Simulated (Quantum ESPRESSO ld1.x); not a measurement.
Species: Kr III. Configuration: [Ar] 3d10 4s2 4p4 (the NIST ground configuration). Calculated with ld1.x of Quantum ESPRESSO 7.5: Dirac Kohn-Sham, LDA (Slater exchange, VWN5 correlation), spin-unpolarised, spherical densities, point nucleus; open shells are shared between the two j in proportion to 2j + 1; speed of light set to 102.777 atomic units (0.75 times the physical value, a model run).

Normalised radial functions P(r) = r R(r) (large component), r in bohr:

```
   r/bohr * 3p1/2, o 3d5/2, + 4p3/2 (the largest magnitude, 1.47, reaches the edge; | marks zero, & curves that meet)
 0.002708                             &
 0.003526                             &
 0.004592                             &
 0.005979                             &*
 0.007785                             &*
  0.01014                             &*
   0.0132                             & *
  0.01719                             o+ *
  0.02238                             o+  *
  0.02914                             o +   *
  0.03795                             |o+     *
  0.04941                             |o +       *
  0.06434                             | o +        *
  0.08378                             |  o +         *
   0.1091                             |   + o       *
   0.1421                             |  +     o*
    0.185                             |+*           o
   0.2409                   *      +  |                  o
   0.3136        *              +     |                      o
   0.4117  *                   +      |                       o
   0.5361   *                    +    |                      o
    0.698          *                  |+                o
   0.9089                  *          |       +   o
    1.184                         *   |      o      +
    1.541                            *|  o           +
    2.007                             *o           +
    2.613                             &       +
    3.402                             &   +
     4.43                             &+
    5.769                             &
```

3p1/2: eigenvalue -231.95 eV, 1 radial node at r = 0.193 bohr, <r> = 0.524 bohr, 90 % of the charge inside 0.801 bohr. 3d5/2: eigenvalue -104.65 eV, 0 radial nodes, <r> = 0.560 bohr, 90 % of the charge inside 0.918 bohr. 4p3/2: eigenvalue -30.702 eV, 2 radial nodes at r = 0.194, 0.672 bohr, <r> = 1.75 bohr, 90 % of the charge inside 2.61 bohr.

The run behind this took 0.7 s (wall time) on one thread (processor not recorded).
